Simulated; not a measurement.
Values are calculated unless marked as measured or tabulated.
Cs III, 53 electrons, occupied as [Kr] 4d10 5s2 5p5. Code: a radial shooting solver on a logarithmic mesh with Libxc functionals. Model: non-relativistic Kohn-Sham, BLYP, spin-polarised, spherical densities, point nucleus; open shells are filled with parallel spins first (spin-orbit coupling, left out, can overturn this in heavy ions); relativity is left out, which matters for an element this heavy.

X-ray form factor f0, the Fourier transform of the density (f0(0) = 53):

sin(theta)/lambda (1/angstrom)  f0 (electrons)
0.05                                    52.195
0.1                                     50.011
0.15                                    46.999
0.2                                     43.739
0.25                                    40.626
0.3                                     37.825
0.4                                     33.111
0.5                                     29.196
0.6                                     25.847
0.8                                     20.816
1                                       17.650
1.25                                    14.927
1.5                                     12.564
2                                        8.593

Cost: the run behind this needed 0.19 s on one thread (processor not recorded).
